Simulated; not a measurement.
The numbers below are computed, except where a source is named.
Correlation energies from several functionals, in hartree. Species: Bi3+ [Hg]; Bh [Rn] 5f14 6d5 7s2; No15+ [Hg] 5f7; Cn [Rn] 5f14 6d10 7s2; Cu [Ar] 3d10 4s1. Code: a radial shooting solver on a logarithmic mesh with Libxc functionals. Model: non-relativistic Kohn-Sham, PBE, spin-polarised, spherical densities, point nucleus. Every spin shell is full or empty, so the densities are truly spherical. Functionals are evaluated on that one density, not self-consistently.

| functional | Bi3+ | Bh | No15+ | Cn | Cu |
|---|---|---|---|---|---|
| PW92 | -8.5235 | -11.543 | -9.9484 | -12.205 | -2.5436 |
| VWN5 | -8.5580 | -11.588 | -9.9867 | -12.251 | -2.5558 |
| Wigner | -4.3536 | -5.7123 | -4.6984 | -6.0869 | -1.5138 |
| Chachiyo | -8.4332 | -11.424 | -9.8508 | -12.085 | -2.5035 |
| LYP | -4.4178 | -5.9078 | -4.9707 | -6.2578 | -1.3692 |
| PW91 | -5.3799 | -7.4601 | -6.2772 | -7.9250 | -1.4562 |
| AM05 | -8.0394 | -10.947 | -9.4288 | -11.581 | -2.3404 |
| OP (B88) | -4.3378 | -5.8187 | -4.9076 | -6.1745 | -1.3182 |
| TPSS | -5.0110 | -6.9725 | -5.8312 | -7.4158 | -1.3438 |
| revTPSS | -5.0505 | -7.0227 | -5.8642 | -7.4677 | -1.3666 |
| SCAN | -5.0389 | -7.0509 | -5.8505 | -7.4755 | -1.3645 |
| B95 | -6.2499 | -8.7275 | -7.4584 | -9.2860 | -1.5987 |
| Tao-Mo | -4.9044 | -6.8544 | -5.7291 | -7.2921 | -1.2775 |

Cost: 5 timed runs behind this took 0.31 to 0.55 s of wall time each (median 0.44 s), on one thread (processor not recorded).
